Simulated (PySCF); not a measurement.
C2H6Zn, charge +1, doublet (typed; the unrestricted solution is spin-contaminated), geometry from GFN2-xTB (such geometries of metal compounds can be far from the true shape) (a state made from the parent by changing its charge; the spin is typed, not shown lowest).

The PySCF input:
```python
from pyscf import gto, scf

mol = gto.Mole()
mol.atom = '''
    Zn    0.000000    0.000000   -0.000000
    C     1.606730    0.230839   -1.292006
    H     2.248599   -0.630242   -1.126148
    H     2.080405    1.168535   -1.013931
    H     1.183561    0.253699   -2.292692
    C    -1.606730   -0.230839    1.292006
    H    -2.080405   -1.168535    1.013931
    H    -2.248599    0.630242    1.126148
    H    -1.183561   -0.253699    2.292692
'''
mol.basis = 'pcseg-1'
mol.charge = 1
mol.spin = 1
mol.verbose = 5
mol.build()

mf = scf.UHF(mol)
mf.kernel()
```

Task: Give the total energy at the level HF/pcseg-1 in PySCF.

Result: -1856.4677 Eh

Task: What is the computed Mulliken (on the basis functions themselves) charges in atom order (HF/pcseg-1)?

Result: Zn1 0.74, C2 -0.44, H3 0.19, H4 0.19, H5 0.19, C6 -0.44, H7 0.19, H8 0.19, H9 0.19

Task: What is the computed number of basis functions (HF/pcseg-1)?

Result: 89

Task: Give the <S^2> at the level HF/pcseg-1.

Result: 0.899

Task: What is the computed nuclear repulsion energy (HF/pcseg-1)?

Result: 157.5697 Eh

These values belong to the state on which the SCF converged, which isn't shown to be the lowest.
